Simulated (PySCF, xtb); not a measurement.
Cr(Bz)(CO)3 (C9H6CrO3), SMILES [O+]#[C-]->[Cr](<-[C-]#[O+])<-[C-]#[O+].c1ccccc1 (of its parts, which are bonded in the computed structure), neutral, multiplicity 1.

GFN2-xTB run with xtb 6.7.1 at its own geometry gives an orbital gap of 2.00 eV and a dipole moment of 8.63 D.

Geometry optimised at B3LYP-D3(BJ)/def2-SVP. The multiplicity is an assumed one; no other spin state was optimised. The isomer is the one that the SMILES or the coordinates give; other isomers of the formula were not compared.

**Question.** What does ωB97X/def2-SVP run with PySCF give? (An estimate is asked for; the answer gives what the named calculation found.)

**Answer.** gap 9.10 eV (levels -7.95 and 1.14 eV), dipole 4.93 D.
